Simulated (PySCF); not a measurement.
NICS in one family of compounds.

Probes without a nucleus sit at each ring's centroid and 1 Å off its mean plane on both sides; NICS is minus the shielding there, NICSzz its component along the normal. Level: GIAO PBE0/pcSseg-1 (PySCF, non-relativistic, gas phase) on the GFN2-xTB geometries, one conformer each. Atom numbers follow the mapped SMILES.

Task: Order these rings by mean NICS(1)zz, lowest (most negative) first (ppm).
A. ring C5–C6–N7–N8–S9 in `[cH:1]1[cH:2][cH:3][c:4](-[c:5]2[cH:6][n:7][n:8][s:9]2)[cH:10][cH:11]1`
B. ring C2–C3–N4–N5–S6 in `[CH3:1][c:2]1[cH:3][n:4][n:5][s:6]1`
C. ring C3–C4–N5–N6–S7 in `[CH2:1]=[CH:2][c:3]1[cH:4][n:5][n:6][s:7]1`
D. ring C3–C4–N5–N6–S7 in `[N:1]#[C:2][c:3]1[cH:4][n:5][n:6][s:7]1`

Result: D (-33.3), B (-31.0), C (-28.8), A (-26.9).

```json
{"SMILES": "N#Cc1cnns1", "ring": "5-membered ring with 2 N and S; formal bonds all aromatic", "NICS(0)": "-13.7", "NICS(1)": "-13.9", "NICS(1)zz": "-33.3", "HOMA": "–", "rms pucker (Å)": "0.00", "ring atoms with four or more neighbours": "0"}
{"SMILES": "Cc1cnns1", "ring": "5-membered ring with 2 N and S; formal bonds all aromatic", "NICS(0)": "-11.8", "NICS(1)": "-12.9", "NICS(1)zz": "-31.0", "HOMA": "–", "rms pucker (Å)": "0.00", "ring atoms with four or more neighbours": "0"}
{"SMILES": "C=Cc1cnns1", "ring": "5-membered ring with 2 N and S; formal bonds all aromatic", "NICS(0)": "-10.8", "NICS(1)": "-12.2", "NICS(1)zz": "-28.8", "HOMA": "–", "rms pucker (Å)": "0.00", "ring atoms with four or more neighbours": "0"}
{"SMILES": "c1ccc(-c2cnns2)cc1", "ring": "5-membered ring with 2 N and S; formal bonds all aromatic", "NICS(0)": "-9.9", "NICS(1)": "-11.7", "NICS(1)zz": "-26.9", "HOMA": "–", "rms pucker (Å)": "0.00", "ring atoms with four or more neighbours": "0"}
```

NICS(0) gives the same order. The isotropic NICS(1) gives the same order. NICS(1) and NICS(1)zz are means over the two faces.

Time and hardware: 4 timed runs behind this (PBE0/pcSseg-1 NMR shielding; inputs of 8 to 17 atoms) took 9.8 to 55 s of wall time each, on one thread of Arm Neoverse V1 (where recorded). Some hosts were shared with other jobs.
